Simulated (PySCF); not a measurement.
HO4S, charge -1, triplet, geometry from GFN2-xTB of the parent state (a state made from the parent by changing its charge; the spin is typed, not shown lowest) (a gas-phase anion, which may not be bound at this level); PySCF with B3LYP/STO-3G.

Here is a job for PySCF.
```python
from pyscf import gto, scf, dft

mol = gto.M(
    atom='''
O    -0.62050133    1.34233342   -0.06705270
S    -0.13544151   -0.02776763    0.02131746
O     0.02178019   -0.49165105    1.39326587
O    -0.77967893   -0.96380427   -0.87265814
O     1.43686759    0.08496572   -0.51912808
H     1.69932377    0.66953173    0.18350485
''',
    basis='sto-3g',
    charge=-1,
    spin=2,
    verbose=5,
)

mf = dft.ROKS(mol)
mf.xc = 'b3lyp'
mf.kernel()
```

Output, abridged:

```
PySCF version 2.14.0

[INPUT] verbose = 5
[INPUT] max_memory = 4000
[INPUT] num. atoms = 6
[INPUT] num. electrons = 50
[INPUT] charge = -1
[INPUT] spin (= nelec alpha-beta = 2S) = 2
[INPUT] symmetry False subgroup None
[INPUT] Mole.unit = angstrom
[INPUT] Symbol           X                Y                Z      unit          X                Y                Z       unit  Magmom
[...]
[INPUT] ---------------- BASIS SET ----------------
[INPUT] l, kappa, [nprim/nctr], expnt,             c_1 c_2 ...
[INPUT] O
[...]
                                23.808861         0.53532814
                                6.4436083         0.44463454
[...]
                                1.1695961         0.39951283
                                0.380389          0.70011547
[...]
                                1.1695961         0.60768372
                                0.380389          0.39195739
[INPUT] H
[...]
                                0.62391373        0.53532814
                                0.1688554         0.44463454
[INPUT] S
[...]
                                97.1095183        0.5353281423
                                26.28162542       0.4446345422
[...]
                                7.745117521       0.3995128261
                                2.518952599       0.7001154689
[...]
                                0.5661400518      0.2255954336
                                0.2215833792      0.900398426
[...]
                                7.745117521       0.6076837186
                                2.518952599       0.3919573931
[...]
                                0.5661400518      0.5951670053
                                0.2215833792      0.462001012

nuclear repulsion = 277.037210489406
number of shells = 18
number of NR pGTOs = 90
number of NR cGTOs = 30
basis = sto-3g
ecp = {}

******** <class 'pyscf.dft.roks.ROKS'> ********
method = ROKS
initial guess = minao
damping factor = 0
level_shift factor = 0
DIIS = <class 'pyscf.scf.diis.CDIIS'>
diis_start_cycle = 1
diis_space = 8
diis_damp = 0
SCF conv_tol = 1e-09
SCF conv_tol_grad = None
SCF max_cycles = 50
direct_scf = True
direct_scf_tol = 1e-13
num. doubly occ = 24  num. singly occ = 2
XC library pyscf.dft.libxc version 7.1.2
    S. Lehtola, C. Steigemann, M. J. T. Oliveira, and M. A. L. Marques,  SoftwareX 7, 1–5 (2018)
XC functionals = b3lyp
    P. J. Stephens, F. J. Devlin, C. F. Chabalowski, and M. J. Frisch,  J. Phys. Chem. 98, 11623 (1994)
radial grids:
    Treutler-Ahlrichs [JCP 102, 346 (1995); DOI:10.1063/1.469408] (M4) radial grids

becke partition: Becke, JCP 88, 2547 (1988); DOI:10.1063/1.454033
pruning grids: <function nwchem_prune>
grids dens level: 3
symmetrized grids: False
atomic radii adjust function: <function treutler_atomic_radii_adjust>
small_rho_cutoff = 0
Set gradient conv threshold to 3.16228e-05
atom O rad-grids = 75, ang-grids = [ 50  50  50  50  50  50  50  50  50  50  50  50  50  50  50  50  50  50
  50  50  50  50  50  86  86  86  86  86  86  86  86  86 266 266 266 266
 266 266 266 302 302 302 302 302 302 302 302 302 302 302 302 302 302 302
 302 302 302 302 302 266 266 266 266 266 266 266 266 266 266 266 266 266
 266 266 266]
atom S rad-grids = 80, ang-grids = [ 50  50  50  50  50  50  50  50  50  50  50  50  50  50  50  50  50  50
  50  50  50  50  50  50  86  86  86  86  86  86  86  86  86  86  86  86
  86 350 350 350 350 350 350 350 350 350 434 434 434 434 434 434 434 434
 434 434 434 434 434 434 434 434 434 434 350 350 350 350 350 350 350 350
 350 350 350 350 350 350 350 350]
atom H rad-grids = 50, ang-grids = [ 50  50  50  50  50  50  50  50  50  50  50  50  50  50  50  86  86  86
  86 266 266 266 266 266 302 302 302 302 302 302 302 302 302 302 302 302
 302 266 266 266 266 266 266 266 266 266 266 266 266 266]
tot_boxes 2197, boxes in each direction [11 11 11]
Padding 0 grids
tot grids = 85016
nelec by numeric integration = [24.1933164 24.1933164]
E1 = -1501.5613568762665  E2 = 532.1582190267678  Ecoul = 592.3410456099639  Exc = -60.1828265831961
init E= -692.365927360092
cond(S) = 7.020404137071406
[...]
                  Roothaan           | alpha              | beta
  Highest 2-occ = -0.393750085176684 | -0.393750085176684 | -0.393750085176684
  Lowest 0-occ =    0.10899349036543 |  0.108993490365431 |  0.108993490365431
  1-occ =         -0.391100028896199 | -0.391100028896201 | -0.391100028896201
  1-occ =         0.0477106177412994 | 0.0477106177413016 | 0.0477106177413017
  Roothaan mo_energy =
[-8.79497808e+01 -1.92394220e+01 -1.92144988e+01 -1.92081435e+01
 -1.92078544e+01 -7.82796457e+00 -5.76916918e+00 -5.76851111e+00
 -5.76481061e+00 -1.32522654e+00 -1.18807639e+00 -1.17311584e+00
 -1.16915205e+00 -7.09130513e-01 -6.21397580e-01 -5.91295547e-01
 -5.82346139e-01 -5.39611397e-01 -4.36609888e-01 -4.28828950e-01
 -4.24945514e-01 -4.15833352e-01 -4.06847469e-01 -3.93750085e-01
 -3.91100029e-01  4.77106177e-02  1.08993490e-01  2.29725656e-01
  2.46247546e-01  2.66566556e-01]
nelec by numeric integration = [25.9999989  23.99999903]
E1 = -1520.7162252214089  E2 = 553.7839385118576  Ecoul = 615.8671941356281  Exc = -62.08325562377044
cycle= 1 E= -689.895076220145  delta_E= 2.47  |g|= 0.934  |ddm|= 3.38

WARN: HOMO 0.544050829956102 >= LUMO 0.524601565323757

                  Roothaan           | alpha              | beta
  Highest 2-occ =  0.249576185015793 |  0.238229270680451 |  0.287872496692877
  Lowest 0-occ =   0.524601565323757 |  0.511886960681671 |  0.537026658340094
  1-occ =          0.289400551430994 |  0.279899652407049 |  0.298989631536424
  1-occ =          0.544050829956102 |  0.484979585836625 |  0.607144511912152
  Roothaan mo_energy =
[-8.82485074e+01 -1.83541289e+01 -1.83438106e+01 -1.81682477e+01
 -1.81173230e+01 -8.02267255e+00 -5.97212553e+00 -5.97190927e+00
 -5.96637780e+00 -9.17876199e-01 -7.11647070e-01 -6.56147929e-01
 -5.89734364e-01 -2.33765423e-01 -1.60394673e-01 -9.75253817e-02
 -5.80637611e-02  6.84697141e-02  1.31006045e-01  1.51968633e-01
[...]
nelec by numeric integration = [25.99999911 23.99999942]
E1 = -1523.1054123492154  E2 = 555.8260737070749  Ecoul = 617.5546802888321  Exc = -61.72860658175719
cycle= 29 E= -690.242128152734  delta_E= -4.73e-08  |g|= 0.000137  |ddm|= 0.00183
[...]
                  Roothaan           | alpha              | beta
  Highest 2-occ =  0.165820392670179 |  0.147373995587124 |  0.184246434888829
  Lowest 0-occ =   0.574532353931171 |  0.565958594977376 |  0.583129842087753
  1-occ =          0.182427032035916 |  0.124149112935388 |  0.240725162948112
  1-occ =          0.517142724861551 |   0.44306285436375 |  0.591194139875081
  Roothaan mo_energy =
[-8.77695883e+01 -1.84382953e+01 -1.84377162e+01 -1.84274138e+01
 -1.84024506e+01 -7.62974914e+00 -5.57846748e+00 -5.57815582e+00
 -5.56687840e+00 -8.18903505e-01 -6.49882398e-01 -6.41312318e-01
 -6.26858725e-01 -2.10625972e-01 -1.37552188e-01 -7.91357535e-02
 -7.75123375e-02 -5.92161843e-03  1.17205334e-01  1.23079268e-01
  1.34911819e-01  1.43801567e-01  1.55518802e-01  1.65820393e-01
  1.82427032e-01  5.17142725e-01  5.74532354e-01  6.92520385e-01
  6.95075531e-01  7.12990733e-01]
nelec by numeric integration = [25.99999911 23.99999942]
E1 = -1523.1054085550181  E2 = 555.8260698926133  Ecoul = 617.5546765032082  Exc = -61.72860661059484
cycle= 30 E= -690.242128172998  delta_E= -2.03e-08  |g|= 0.000112  |ddm|= 0.00147
[...]
                  Roothaan           | alpha              | beta
  Highest 2-occ =  0.165818263054677 |  0.147378926701676 |  0.184238541697865
  Lowest 0-occ =   0.574545101128707 |  0.565966941404161 |  0.583138679132366
  1-occ =          0.182430633167458 |  0.124145347549802 |  0.240724719590422
  1-occ =           0.51713096579963 |  0.443052754753866 |  0.591182700105935
  Roothaan mo_energy =
[-8.77695867e+01 -1.84381948e+01 -1.84377914e+01 -1.84274593e+01
 -1.84024130e+01 -7.62974704e+00 -5.57846519e+00 -5.57815359e+00
 -5.56687707e+00 -8.18897642e-01 -6.49875734e-01 -6.41295721e-01
 -6.26883816e-01 -2.10634585e-01 -1.37547299e-01 -7.91373048e-02
 -7.75003732e-02 -5.93403814e-03  1.17209238e-01  1.23090339e-01
  1.34916374e-01  1.43795879e-01  1.55535993e-01  1.65818263e-01
  1.82430633e-01  5.17130966e-01  5.74545101e-01  6.92503712e-01
  6.95076217e-01  7.12995237e-01]
nelec by numeric integration = [25.99999911 23.99999942]
E1 = -1523.1055141093348  E2 = 555.8261754257456  Ecoul = 617.5547829092445  Exc = -61.72860748349892
cycle= 31 E= -690.242128194183  delta_E= -2.12e-08  |g|= 4.9e-05  |ddm|= 0.00308
[...]
                  Roothaan           | alpha              | beta
  Highest 2-occ =  0.165816517565247 |  0.147385887029569 |  0.184238254402606
  Lowest 0-occ =   0.574544631823083 |  0.565959676051365 |  0.583132814731344
  1-occ =          0.182431604103939 |  0.124146344570801 |  0.240724526074522
  1-occ =          0.517132392832425 |  0.443065692030608 |  0.591197545459996
  Roothaan mo_energy =
[-8.77695815e+01 -1.84382056e+01 -1.84377741e+01 -1.84274573e+01
 -1.84024295e+01 -7.62974286e+00 -5.57846104e+00 -5.57814931e+00
 -5.56687277e+00 -8.18896657e-01 -6.49872589e-01 -6.41301267e-01
 -6.26880666e-01 -2.10633739e-01 -1.37546117e-01 -7.91380941e-02
 -7.75002006e-02 -5.93426006e-03  1.17211111e-01  1.23090638e-01
  1.34914229e-01  1.43797981e-01  1.55528220e-01  1.65816518e-01
  1.82431604e-01  5.17132393e-01  5.74544632e-01  6.92506871e-01
  6.95076738e-01  7.12994095e-01]
nelec by numeric integration = [25.99999911 23.99999942]
E1 = -1523.105479272343  E2 = 555.8261405868657  Ecoul = 617.5547503461809  Exc = -61.7286097593152
cycle= 32 E= -690.242128196071  delta_E= -1.89e-09  |g|= 2.38e-05  |ddm|= 0.000857
[...]
                  Roothaan           | alpha              | beta
  Highest 2-occ =  0.165816032052088 |  0.147389036168355 |  0.184242934146346
  Lowest 0-occ =   0.574545285952009 |  0.565960052837836 |   0.58313262628554
  1-occ =          0.182432799966292 |  0.124142759480338 |  0.240721737532539
  1-occ =          0.517131742859321 |  0.443064378317251 |  0.591195460133903
  Roothaan mo_energy =
[-8.77695817e+01 -1.84381845e+01 -1.84377893e+01 -1.84274593e+01
 -1.84024325e+01 -7.62974307e+00 -5.57846130e+00 -5.57814948e+00
 -5.56687300e+00 -8.18896309e-01 -6.49871036e-01 -6.41302081e-01
 -6.26881796e-01 -2.10634319e-01 -1.37545427e-01 -7.91394688e-02
 -7.74982036e-02 -5.93529501e-03  1.17212272e-01  1.23091978e-01
  1.34914210e-01  1.43798447e-01  1.55526240e-01  1.65816032e-01
  1.82432800e-01  5.17131743e-01  5.74545286e-01  6.92504907e-01
  6.95078265e-01  7.12993522e-01]
nelec by numeric integration = [25.99999911 23.99999942]
E1 = -1523.1054835146815  E2 = 555.8261448282354  Ecoul = 617.5547549274133  Exc = -61.72861009917794
cycle= 33 E= -690.24212819704  delta_E= -9.69e-10  |g|= 1.62e-05  |ddm|= 0.00053
[...]
                  Roothaan           | alpha              | beta
  Highest 2-occ =  0.165817145544028 |  0.147389489310267 |  0.184244235561677
  Lowest 0-occ =   0.574545895542256 |  0.565959471850624 |  0.583132289520639
  1-occ =          0.182431320741347 |   0.12414383863544 |  0.240720885968117
  1-occ =          0.517130683347774 |   0.44306532310956 |  0.591196381623269
  Roothaan mo_energy =
[-8.77695816e+01 -1.84381898e+01 -1.84377979e+01 -1.84274639e+01
 -1.84024140e+01 -7.62974289e+00 -5.57846103e+00 -5.57814933e+00
 -5.56687287e+00 -8.18896525e-01 -6.49874511e-01 -6.41296149e-01
 -6.26884532e-01 -2.10634611e-01 -1.37546617e-01 -7.91379557e-02
 -7.74996400e-02 -5.93519833e-03  1.17209198e-01  1.23090705e-01
  1.34914683e-01  1.43795609e-01  1.55534771e-01  1.65817146e-01
  1.82431321e-01  5.17130683e-01  5.74545896e-01  6.92503462e-01
  6.95077178e-01  7.12995422e-01]
nelec by numeric integration = [25.99999911 23.99999942]
E1 = -1523.1054807543187  E2 = 555.8261420724662  Ecoul = 617.5547515400975  Exc = -61.728609467631344
Extra cycle  E= -690.242128192446  delta_E= 4.59e-09  |g|= 9.82e-05  |ddm|= 0.000232
converged SCF energy = -690.242128192446
```
